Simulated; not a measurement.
Values are calculated unless marked as measured or tabulated.
All-electron atom: Tl2+ in [Kr] 4d10 4f14 5s2 5p5 5d10 6s1 6d1 (not the ground configuration). Code: a radial shooting solver on a logarithmic mesh with Libxc functionals. Model: Dirac Kohn-Sham, BLYP, spin-unpolarised, spherical densities, finite nucleus; open shells are shared between the two j in proportion to 2j + 1; Fermi nuclear charge, rms radius 5.4759 fm.

Unscreened Slater integrals over Kohn-Sham orbitals (eV). Large and small components are both included. Empty in this configuration: 6p1/2.

integral           value
F0(6d5/2,6d5/2)   5.7795
F2(6d5/2,6d5/2)   3.1442
F4(6d5/2,6d5/2)   2.1216
F0(6d5/2,6d3/2)   5.8405
F2(6d5/2,6d3/2)   3.1745
G2(6d5/2,6d3/2)   3.1714
G4(6d5/2,6d3/2)   2.1389
F0(6d5/2,6s1/2)   7.0244
G2(6d5/2,6s1/2)   1.2067
F0(6d5/2,5d5/2)   7.3865
F2(6d5/2,5d5/2)   1.4848
F4(6d5/2,5d5/2)  0.62487
G0(6d5/2,5d5/2)  0.33037
G2(6d5/2,5d5/2)  0.41408
G4(6d5/2,5d5/2)  0.33897
F0(6d5/2,6p1/2)   6.8463
G3(6d5/2,6p1/2)   1.6040
F0(6d3/2,6d3/2)   5.9043
F2(6d3/2,6d3/2)   3.2101
F0(6d3/2,6s1/2)   7.1584
G2(6d3/2,6s1/2)   1.3695
F0(6d3/2,5d5/2)   7.5291
F2(6d3/2,5d5/2)   1.5453
G2(6d3/2,5d5/2)  0.41284
G4(6d3/2,5d5/2)  0.34116
F0(6d3/2,6p1/2)   6.9689
G1(6d3/2,6p1/2)   2.7219
F0(6s1/2,6s1/2)   11.315
F0(6s1/2,5d5/2)   13.263
G2(6s1/2,5d5/2)   3.0054
F0(6s1/2,6p1/2)   10.370
G1(6s1/2,6p1/2)   6.9469
F0(5d5/2,5d5/2)   18.505
F2(5d5/2,5d5/2)   9.6819
F4(5d5/2,5d5/2)   6.4621
F0(5d5/2,6p1/2)   11.677
G3(5d5/2,6p1/2)   1.6576
F0(6p1/2,6p1/2)   9.6662

Timing: the run behind this took 0.18 s of wall time on one thread (processor not recorded).
